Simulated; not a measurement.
Species: Pa20+. Configuration: [Xe] 4f14 5d3. All-electron calculation, Dirac Kohn-Sham, PBE, spin-unpolarised, spherical densities, finite nucleus; open shells fill j = l - 1/2 first; Fermi nuclear charge, rms radius 5.6995 fm. Program: a radial shooting solver on a logarithmic mesh with Libxc functionals.

Normalised radial functions P(r) = r R(r) (large component), r in bohr:

r           4d5/2   4f5/2    5s1/2
0.001611   0.0001  0.0000   0.1974
0.002097   0.0003  0.0000   0.2270
0.002753   0.0006  0.0000   0.2568
0.003585   0.0012  0.0000   0.2814
0.004705   0.0025  0.0000   0.2966
0.006127   0.0053  0.0001   0.2938
0.008042   0.0110  0.0002   0.2625
0.01047    0.0222  0.0005   0.1939
0.01374    0.0448  0.0013   0.0760
0.0179     0.0858  0.0031  -0.0816
0.0233     0.1586  0.0077  -0.2594
0.03059    0.2843  0.0187  -0.4093
0.03983    0.4701  0.0430  -0.4416
0.05228    0.7234  0.0965  -0.2766
0.06808    0.9786  0.1996   0.0803
0.08936    1.1217  0.3905   0.4913
0.1164     0.9590  0.6831   0.6256
0.1527     0.3369  1.0822   0.2362
0.1989    -0.6143  1.4787  -0.4858
0.261     -1.5281  1.7347  -0.9027
0.3399    -1.8640  1.6877  -0.4234
0.4461    -1.5118  1.3224   0.7016
0.5809    -0.8488  0.8176   1.4632
0.7564    -0.3172  0.3766   1.3405
0.9929    -0.0684  0.1137   0.6803
1.293     -0.0082  0.0214   0.1953
1.697     -0.0004  0.0019   0.0261
2.21      0.0000  0.0001   0.0015

4d5/2: eigenvalue -1096.0 eV, 1 radial node at r = 0.169 bohr, <r> = 0.366 bohr, 90 % of the charge inside 0.541 bohr. 4f5/2: eigenvalue -772.67 eV, 0 radial nodes, <r> = 0.354 bohr, 90 % of the charge inside 0.548 bohr. 5s1/2: eigenvalue -689.86 eV, 4 radial nodes at r = 0.0157, 0.0647, 0.167, 0.379 bohr, <r> = 0.658 bohr, 90 % of the charge inside 0.922 bohr.

Time and hardware: the run behind this took 0.16 s on one thread (processor not recorded).
